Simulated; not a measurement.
Reactions of ClH₅SiSn (`Cl[SiH2][SnH3]`).

Gas-phase electronic energies from the program, PBE0-D4/def2-TZVP geometries. CCSD(T)/CBS adds triple-zeta CCSD(T) − MP2 to the extrapolated MP2 energy (def2 sets, frozen cores). This one scheme is used for every species. def2 core potentials past Kr. For Sn outer-core shells are correlated without core-valence functions, which leaves a few kJ/mol of doubt a bond. Each species was taken in one conformer, which may not be the lowest.

Order these by ΔE at CCSD(T)/CBS, lowest first. (Best estimate.)
A. `Cl[SiH2][SnH3]` + CH₃OH → `OC[SiH2]Cl` + `[SnH4]`
B. `Cl[SiH2][SnH3]` + `F[Si](F)(S)Cl` → `F[Si](F)(Cl)S[SiH2]Cl` + `[SnH4]`
C. `Cl[SiH2][SnH3]` + `C=C[SiH2][SiH2]S` → `C=C[SiH2][SiH2]Cl` + `S[SiH2][SnH3]`
D. `Cl[SiH2][SnH3]` + `N[C@@H](F)[Si@@H](O)F` → `N[CH](F)[SnH3]` + `O[SiH](F)[SiH2]Cl`

B (-38.1 kJ/mol), C (+0.4 kJ/mol), A (+37.0 kJ/mol), D (+58.5 kJ/mol).

Largest T1 diagnostic: 0.013, for `[SnH4]`.

Wall times of runs on species here: PBE0-D4/def2-TZVP vibrational analysis (8 runs), 22 s to 3.5 min each. They ran on 2 to 4 threads of AMD EPYC 7R13 or Arm Neoverse V1 (where recorded). Some shared hosts; development build.
